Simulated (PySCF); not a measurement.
Mean polarisability (bohr³) of eight silicon and germanium compounds: PBE beside PBE0, computed with PySCF for isolated molecules in the bases named; differences from unrounded values. The eight are the first of their class met in an unordered collection, after screening for sound electronic states; none was chosen by its value. Each molecule has one DFT geometry for both levels.

| molecule | basis | PBE0 |
|---|---|---|
| C2H6FNOSi, SMILES N[SiH2]O/C=C/F | def2-TZVP | 61.5 |
| ClFH4SSi2, SMILES Cl[SiH2]S[SiH2]F | def2-TZVP | 80.7 |
| Ge(H)2(Et)(OH) (C₂H₈GeO), SMILES C[CH2][GeH2][OH] | def2-TZVP | 59.5 |
| C₂H₉NOSi₂, SMILES [SiH3]/N=C\CO[SiH3] | def2-TZVP | 88.2 |
| Si(H)3(OAc) (C2H6O2Si), SMILES CC(=O)O[SiH3] | def2-TZVP | 55.6 |
| C2H7FOSi2, SMILES C=C[Si@@H](F)O[SiH3] | def2-TZVP | 75.4 |
| C2H6ClFSi, SMILES F[C@H](C[SiH3])Cl | def2-TZVP | 64.7 |
| Si(AsH2)2(H)2 (As2H6Si), SMILES [AsH2][SiH2][AsH2] | def2-TZVP | 93.6 |

Q: Estimate the PBE values and say how PBE differs from PBE0 over the set. (The exact figures need the calculation; the answer reports its results.)

A: 
```tsv
molecule	PBE	difference
C2H6FNOSi, SMILES N[SiH2]O/C=C/F	64.4	2.9
ClFH4SSi2, SMILES Cl[SiH2]S[SiH2]F	83.7	3.0
Ge(H)2(Et)(OH) (C₂H₈GeO), SMILES C[CH2][GeH2][OH]	61.7	2.2
C₂H₉NOSi₂, SMILES [SiH3]/N=C\CO[SiH3]	92.0	3.9
Si(H)3(OAc) (C2H6O2Si), SMILES CC(=O)O[SiH3]	58.2	2.6
C2H7FOSi2, SMILES C=C[Si@@H](F)O[SiH3]	78.3	3.0
C2H6ClFSi, SMILES F[C@H](C[SiH3])Cl	67.0	2.3
Si(AsH2)2(H)2 (As2H6Si), SMILES [AsH2][SiH2][AsH2]	95.6	1.9
```
PBE lies below PBE0 in 0 and above it in 8 of the eight; the mean signed difference is 2.7 and the largest 3.9 bohr³.
